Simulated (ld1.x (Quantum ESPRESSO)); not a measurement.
## Configuration tests for platinum (Pt) (TM semilocal)

| Quantity | Value |
| --- | --- |
| Element | platinum (Pt) |
| Generator | ld1.x (Quantum ESPRESSO) 7.5 |
| Type | norm-conserving Troullier–Martins (semilocal form) |
| Functional | PBE |
| Relativity | scalar-relativistic |
| Frozen core | [Kr] 4d10 |
| Valence charge | 32 |
| Reference configuration | 4f14 5s2 5p6 5d9 6s0.75 6p0.25 |
| Partial waves | 5s (bound): rc 1.25 bohr; 5p (bound): rc 1.95 bohr; 4f (bound): rc 0.85 bohr; 5d (bound): rc 2.00 bohr |
| Local potential | the d channel |
| Core correction | a·sin(br)/r model core, default radius (core density twice the valence density) |

Occupied shells without a wave of their own: 6p, 6s. They enter only through the test configuration that unscreens the potential, and ld1.x also counts them in the model core charge.

Energies are relative to the spin-unpolarised reference configuration 4f14 5s2 5p6 5d9 6s0.75 6p0.25; without spin polarisation the order of configurations can differ from experiment. The frozen-core shift is the all-electron ΔE with the core orbitals held at their reference shape minus the fully relaxed ΔE.

ld1.x takes every shell without a wave as core, so the model core holds the 6p, 6s electrons as well and exchange and correlation see them twice. This cancels in the reference configuration, but the file is broken for other ones, and its errors say nothing about a proper core correction.

| valence configuration | charge | ΔE all-electron (eV) | error AE − PS (meV) | frozen-core shift (meV) |
| --- | --- | --- | --- | --- |
| 4f14 5s2 5p6 5d9 6s1 6p0 | 0 | -1.214 | +79 | -0.5 |
| 4f14 5s2 5p6 5d9 6s0 6p0 | +1 | 7.980 | -646 | +3.4 |
| 4f14 5s2 5p6 5d8 6s0 6p0 | +2 | 27.946 | -1011 | +3.0 |
| 4f14 5s2 5p6 5d8 6s2 6p0 | 0 | -0.209 | +660 | -6.3 |
| 4f13 5s2 5p6 5d10 6s0 6p0 | +1 | 76.920 | -1175 | +229 |
| 4f13 5s2 5p6 5d10 6s1 6p0 | 0 | 67.708 | -179 | +224 |
| 4f14 5s2 5p6 5d9 6s0 6p1 | 0 | 3.835 | -237 | +1.4 |

Levels in the configuration 4f14 5s2 5p6 5d9 6s0 6p1:

```
level  all-electron (eV)  pseudo (eV)
   4f            -72.099      -72.109
   5s           -103.869     -103.807
   5p            -58.095      -58.021
   5d             -8.114       -8.024
   6p             -1.835       -2.002
```

A variational frozen-core shift is positive and of second order in the change. This column holds negative values, so the frozen-core run of ld1.x carries numerical noise or an error of first order here, and the column gives no more than the rough size of the effect.

A Bessel basis up to 400 Ry misses an occupied level by 0.12 Ry, so cutoffs and ghosts were not judged. The potential misses its own reference levels by up to 0.5 eV.

Timing: the calculation behind this took 5.7 s on one thread (processor not recorded).
